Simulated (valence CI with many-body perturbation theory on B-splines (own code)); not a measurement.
# E1 line list for Rf⁹¹⁺

Calculated by valence CI with perturbative core correlation (CI+MBPT): three valence electrons over a frozen Dirac-Fock core [Ne], radial functions for each j: 11 s, 11 p, 9 d, 7 f, 5 g, 2 h, 1 i, with the one-electron correlation potential Σ1, the two-electron term Σ2, the three-electron term Σ3, Breit, model QED; selected CI, second order for the rest (own B-spline code, finite nucleus).

The last digits are not significant, and no measured levels were compared; by estimate large intervals hold to a few tenths of a per cent, small ones and those within an open d or f shell to about a per cent.

Lines 201 to 250 of 278 in falling wavelength, among levels below 408.79 Ry, chosen from the strongest by gf and those to the six lowest levels. Wavelengths and rates use the calculated energies. Electric multipoles are in the length gauge, E1 and E2 with the static RPA response of the core. Weak lines are less certain than strong ones. Lines between different terms over intervals too small for the method are left out, as are lines whose strength nearly cancels. The highest levels of a list are the least certain.

Levels are named by their leading jj configuration (3d3/2^4 stands for four electrons in 3d with j = 3/2), which in mixed levels can hold well under half, so a name can repeat and another be missing. Letters in brackets count levels of one name in rising energy.

```tsv
λ vac (Å)	Upper	Lower	A (s⁻¹)	S (a.u.) with core polarisation	S without
5.218	(3s^2 3d3/2) J=3/2	(3s^2 3p1/2) J=1/2	1.19e+14	3.34e-02	3.38e-02
5.215	(3s 3d3/2 3d5/2) J=1/2	(3s 3p1/2 3d5/2) J=3/2	1.00e+14	1.40e-02	1.42e-02
5.215	(3s 3p3/2 3d3/2) J=5/2 [b]	(3s 3p1/2 3p3/2) J=3/2 [a]	1.04e+13	4.37e-03	4.42e-03
5.215	(3s 3d3/2^2) J=1/2	(3s 3p1/2 3d3/2) J=1/2	7.46e+13	1.04e-02	1.06e-02
5.199	(3s 3p3/2 3d3/2) J=5/2 [c]	(3s 3p1/2 3p3/2) J=3/2 [b]	1.03e+13	4.29e-03	4.34e-03
5.189	(3s 3p3/2 3d3/2) J=3/2 [b]	(3s 3p1/2 3p3/2) J=5/2	6.61e+09	1.82e-06	1.83e-06
5.181	(3s 3d3/2^2) J=5/2	(3p1/2^2 3p3/2) J=3/2	3.93e+12	1.62e-03	1.63e-03
5.173	(3s 3d3/2 3d5/2) J=5/2 [b]	(3s 3p1/2 3d5/2) J=5/2 [a]	8.50e+12	3.49e-03	3.52e-03
5.173	(3s 3d3/2^2) J=5/2	(3s 3p1/2 3d3/2) J=5/2	4.08e+13	1.67e-02	1.69e-02
5.168	(3s 3p3/2 3d3/2) J=1/2 [b]	(3s 3p1/2 3p3/2) J=3/2 [b]	5.36e+11	7.31e-05	7.41e-05
5.153	(3s 3p3/2 3d3/2) J=5/2 [c]	(3s 3p1/2 3p3/2) J=5/2	1.95e+13	7.92e-03	8.00e-03
5.151	(3p1/2 3p3/2 3d3/2) J=3/2 [b]	(3s 3p1/2 3d3/2) J=3/2 [a]	1.02e+13	2.75e-03	2.78e-03
5.125	(3s 3p3/2 3d3/2) J=3/2 [b]	(3s 3p1/2 3p3/2) J=3/2 [a]	3.12e+12	8.28e-04	8.37e-04
5.105	(3s 3d3/2^2) J=5/2	(3s 3p1/2 3d3/2) J=3/2 [a]	2.21e+12	8.73e-04	8.83e-04
5.091	(3s 3p3/2 3d3/2) J=5/2 [c]	(3s 3p1/2 3p3/2) J=3/2 [a]	1.07e+12	4.20e-04	4.24e-04
5.060	(3s 3p3/2 3d3/2) J=1/2 [b]	(3s 3p1/2 3p3/2) J=3/2 [a]	6.39e+10	8.18e-06	8.27e-06
4.594	(3s 3p3/2 3d5/2) J=5/2 [a]	(3s 3p1/2 3p3/2) J=3/2 [b]	2.08e+11	5.98e-05	6.05e-05
4.560	(3s 3p3/2 3d5/2) J=3/2 [a]	(3s 3p1/2 3p3/2) J=3/2 [b]	4.28e+11	8.01e-05	8.10e-05
4.557	(3s 3p3/2 3d5/2) J=5/2 [a]	(3s 3p1/2 3p3/2) J=5/2	5.81e+11	1.63e-04	1.65e-04
4.539	(3s 3p3/2 3d5/2) J=7/2 [a]	(3s 3p1/2 3p3/2) J=5/2	3.48e+11	1.28e-04	1.30e-04
4.525	(3s 3p3/2 3d5/2) J=3/2 [a]	(3s 3p1/2 3p3/2) J=5/2	6.76e+09	1.24e-06	1.25e-06
4.524	(3s 3p1/2 3d5/2) J=3/2	(3s 3p1/2^2) J=1/2	1.48e+12	2.71e-04	2.74e-04
4.509	(3s 3p3/2 3d5/2) J=5/2 [a]	(3s 3p1/2 3p3/2) J=3/2 [a]	4.75e+09	1.29e-06	1.30e-06
4.503	(3s 3p3/2 3d5/2) J=1/2	(3s 3p1/2 3p3/2) J=3/2 [b]	3.60e+11	3.24e-05	3.28e-05
4.485	(3s 3p3/2 3d5/2) J=7/2 [b]	(3s 3p1/2 3p3/2) J=5/2	4.30e+11	1.53e-04	1.55e-04
4.476	(3s 3p3/2 3d5/2) J=3/2 [a]	(3s 3p1/2 3p3/2) J=3/2 [a]	2.16e+11	3.82e-05	3.86e-05
4.473	(3s 3p3/2 3d5/2) J=3/2 [b]	(3s 3p1/2 3p3/2) J=3/2 [b]	2.18e+08	3.85e-08	3.89e-08
4.469	(3s 3p3/2 3d5/2) J=5/2 [b]	(3s 3p1/2 3p3/2) J=3/2 [b]	3.22e+11	8.50e-05	8.60e-05
4.439	(3s 3p3/2 3d5/2) J=3/2 [b]	(3s 3p1/2 3p3/2) J=5/2	3.02e+11	5.21e-05	5.27e-05
4.435	(3s 3p3/2 3d5/2) J=5/2 [b]	(3s 3p1/2 3p3/2) J=5/2	1.14e+11	2.94e-05	2.97e-05
4.421	(3s 3p3/2 3d5/2) J=1/2	(3s 3p1/2 3p3/2) J=3/2 [a]	4.23e+08	3.61e-08	3.68e-08
4.392	(3s 3p3/2 3d5/2) J=3/2 [b]	(3s 3p1/2 3p3/2) J=3/2 [a]	7.55e+09	1.26e-06	1.28e-06
4.389	(3s 3p3/2 3d5/2) J=5/2 [b]	(3s 3p1/2 3p3/2) J=3/2 [a]	7.61e+10	1.90e-05	1.93e-05
4.300	(3p1/2 3p3/2 3d3/2) J=5/2 [a]	(3s^2 3p3/2) J=3/2	1.01e+10	2.38e-06	2.41e-06
4.278	(3p1/2 3p3/2 3d3/2) J=3/2 [a]	(3s^2 3p3/2) J=3/2	3.51e+08	5.42e-08	5.50e-08
4.258	(3p1/2 3d3/2^2) J=5/2	(3s 3p1/2 3p3/2) J=3/2 [b]	3.59e+10	8.21e-06	8.33e-06
4.230	(3p1/2^2 3d3/2) J=3/2	(3s^2 3p1/2) J=1/2	1.62e+10	2.42e-06	2.46e-06
4.227	(3p1/2 3d3/2^2) J=5/2	(3s 3p1/2 3p3/2) J=5/2	8.20e+09	1.83e-06	1.85e-06
4.219	(3s 3d3/2^2) J=3/2	(3s^2 3p3/2) J=3/2	2.50e+09	3.70e-07	3.79e-07
4.211	(3p1/2 3p3/2 3d3/2) J=5/2 [b]	(3s^2 3p3/2) J=3/2	4.04e+10	8.94e-06	9.07e-06
4.201	(3p1/2 3p3/2 3d3/2) J=1/2 [b]	(3s^2 3p3/2) J=3/2	6.30e+09	4.61e-07	4.73e-07
4.185	(3p1/2 3d3/2^2) J=5/2	(3s 3p1/2 3p3/2) J=3/2 [a]	5.05e+09	1.10e-06	1.11e-06
4.165	(3p1/2 3p3/2 3d3/2) J=3/2 [b]	(3s^2 3p3/2) J=3/2	8.43e+09	1.20e-06	1.22e-06
4.156	(3p1/2 3d3/2^2) J=1/2	(3s 3p1/2 3p3/2) J=3/2 [b]	3.75e+09	2.66e-07	2.74e-07
4.153	(3p1/2 3d3/2^2) J=3/2	(3s 3p1/2 3p3/2) J=3/2 [b]	2.25e+10	3.18e-06	3.23e-06
4.135	(3s 3d3/2^2) J=5/2	(3s^2 3p3/2) J=3/2	1.79e+10	3.75e-06	3.78e-06
4.123	(3p1/2 3d3/2^2) J=3/2	(3s 3p1/2 3p3/2) J=5/2	7.32e+08	1.01e-07	1.02e-07
4.099	(3s 3d3/2^2) J=1/2	(3s^2 3p3/2) J=3/2	2.02e+08	1.37e-08	1.37e-08
4.083	(3p1/2 3d3/2^2) J=3/2	(3s 3p1/2 3p3/2) J=3/2 [a]	1.52e+09	2.04e-07	2.05e-07
3.743	(3p1/2 3p3/2 3d5/2) J=5/2 [a]	(3s^2 3p3/2) J=3/2	5.57e+08	8.65e-08	8.77e-08
```

The run behind this took 98 s of wall time on one thread of Arm Neoverse V1. The host was shared, so the time is rough.
